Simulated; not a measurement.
Two isomers of C2H4FNOSi: A = `OC(F)=C=N[SiH3]`, B = `OC1(F)C=N[SiH2]1`.

Gas-phase electronic energies from the program, PBE0-D4/def2-TZVP geometries. CBS: MP2 limit from def2 TZ/QZ plus the TZ coupled-cluster correction, frozen cores. DFT in def2-TZVPP. One conformer a species, not always the lowest.

Problem. Which is lower in electronic energy at CCSD(T)/CBS, and by how much? (Estimate.)

Solution. The calculation gave: B, by 16.4 kcal/mol.

Problem. Give E(B) − E(A) in kcal/mol with MP2/def2-TZVPP, CCSD/def2-TZVPP, B2PLYP, ωB97M-V, CCSD(T)/def2-TZVPP, PBE-D4, HF/def2-TZVPP. (Estimate.)

Solution. The program gave: MP2/def2-TZVPP -15.9, CCSD/def2-TZVPP -15.1, B2PLYP -11.1, ωB97M-V -15.6, CCSD(T)/def2-TZVPP -15.2, PBE-D4 -11.4, HF/def2-TZVPP -11.9. None reverses the order clearly.

Largest T1 diagnostic: 0.014.

From PBE to PBE0 (25 % exact exchange), in def2-TZVPP and without D4, E(B) − E(A) moves by −3.1 kcal/mol. In def2-TZVPP, CCSD(T) changes the Hartree–Fock value by −3.2 kcal/mol (the triples alone add −0.0 kcal/mol) and MP2 changes it by −3.9 kcal/mol.

Wall-clock times of runs on species here (10 atoms): PBE-D4/def2-TZVPP single point (2 runs), 2 to 3.2 s each; CCSD(T)/def2-TZVPP single point (2 runs), 3 to 4.3 min each. They ran on 4 threads of Arm Neoverse V1 or Arm Neoverse V2. The hosts were shared, and the program was a development build.
